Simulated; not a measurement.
A nudged elastic band was laid between two geometries of BFH$_{2}$S$_{2}$ (6 atoms, charge 0, multiplicity 1).

Theory: RKS PBE-D4/6-31G.

- movable images: 9
- climbing image: yes
- spring: 5.0 eV/Å²
- optimiser: quadratic models (default)
- start path: through a guess of the saddle point
- force threshold: 0.03 eV/Å
- iteration limit: 60
- end points: relaxed

Image 0:

```xyz
6
Properties=species:S:1:pos:R:3
B -0.675 0.310 0.057
S 0.144 -0.118 1.658
S -0.048 0.074 -1.666
H 1.176 -0.504 -1.365
F -1.921 0.884 0.162
H 1.324 -0.645 1.154
```

Image 10:

```xyz
6
Properties=species:S:1:pos:R:3
B -1.175 0.579 -0.609
S 0.716 -0.950 0.762
S -0.943 0.288 -2.237
H 1.712 -0.788 -0.188
F -1.663 1.050 0.545
H 1.352 -0.179 1.726
```

(1) Which bonds break or form, and what moves?

(2) Give the energies along the band, and the barrier.

(3) What is the geometry of the highest image?

(4) What are the harmonic wavenumbers there?

Answers

(1) Bonds broken: B1–S2, S3–H4. Bonds formed: S2–H4. BFH2S2 becomes BFS + H2S.

(2) It converged. The highest image is number 6 of 0 to 10, 35.9 kcal/mol above the first end and 6.8 kcal/mol above the last; the last end lies 29.2 kcal/mol above the first. A vibrational analysis at the climbing image gives one clearly imaginary mode, 655i cm⁻¹: a first-order saddle point. The orbitals stay closed-shell, which can raise the energy where a bond breaks towards radicals; this wasn't checked here. Limits of this set-up: no polarisation functions.

```json
{"image": "0", "path coordinate (Å)": "0.00", "energy (kcal/mol)": "0.0", "B1–S2 (Å)": "1.85", "S3–H4 (Å)": "1.39", "S2–H4 (Å)": "3.22"}
{"image": "1", "path coordinate (Å)": "0.39", "energy (kcal/mol)": "0.8", "B1–S2 (Å)": "1.85", "S3–H4 (Å)": "1.39", "S2–H4 (Å)": "3.21"}
{"image": "2", "path coordinate (Å)": "0.78", "energy (kcal/mol)": "3.5", "B1–S2 (Å)": "1.87", "S3–H4 (Å)": "1.39", "S2–H4 (Å)": "3.10"}
{"image": "3", "path coordinate (Å)": "1.17", "energy (kcal/mol)": "7.4", "B1–S2 (Å)": "1.89", "S3–H4 (Å)": "1.39", "S2–H4 (Å)": "2.83"}
{"image": "4", "path coordinate (Å)": "1.56", "energy (kcal/mol)": "14.1", "B1–S2 (Å)": "1.93", "S3–H4 (Å)": "1.42", "S2–H4 (Å)": "2.36"}
{"image": "5", "path coordinate (Å)": "1.95", "energy (kcal/mol)": "27.7", "B1–S2 (Å)": "2.02", "S3–H4 (Å)": "1.63", "S2–H4 (Å)": "1.88"}
{"image": "6", "path coordinate (Å)": "2.34", "energy (kcal/mol)": "35.9", "B1–S2 (Å)": "2.16", "S3–H4 (Å)": "2.06", "S2–H4 (Å)": "1.53"}
{"image": "7", "path coordinate (Å)": "2.78", "energy (kcal/mol)": "32.0", "B1–S2 (Å)": "2.42", "S3–H4 (Å)": "2.58", "S2–H4 (Å)": "1.40"}
{"image": "8", "path coordinate (Å)": "3.22", "energy (kcal/mol)": "29.6", "B1–S2 (Å)": "2.63", "S3–H4 (Å)": "3.11", "S2–H4 (Å)": "1.39"}
{"image": "9", "path coordinate (Å)": "3.65", "energy (kcal/mol)": "29.2", "B1–S2 (Å)": "2.76", "S3–H4 (Å)": "3.42", "S2–H4 (Å)": "1.39"}
{"image": "10", "path coordinate (Å)": "4.09", "energy (kcal/mol)": "29.2", "B1–S2 (Å)": "2.79", "S3–H4 (Å)": "3.52", "S2–H4 (Å)": "1.39"}
```

(3) 
```xyz
6
Properties=species:S:1:pos:R:3:forces:R:3
B -0.786 0.371 -0.293 0.00 0.00 0.00
S 0.481 -0.895 0.915 0.00 0.00 0.00
S -0.166 0.275 -1.923 0.00 0.00 0.00
H 0.921 -0.791 -0.543 0.00 0.00 0.00
F -1.786 0.968 0.406 0.00 0.00 0.00
H 1.335 0.072 1.439 0.00 0.00 0.00
```

(4) 655i, 231, 268, 334, 372, 419, 623, 743, 1001, 1349, 1475, 2433 cm⁻¹.

The run took 12 min on 1 CPU thread of a shared host.
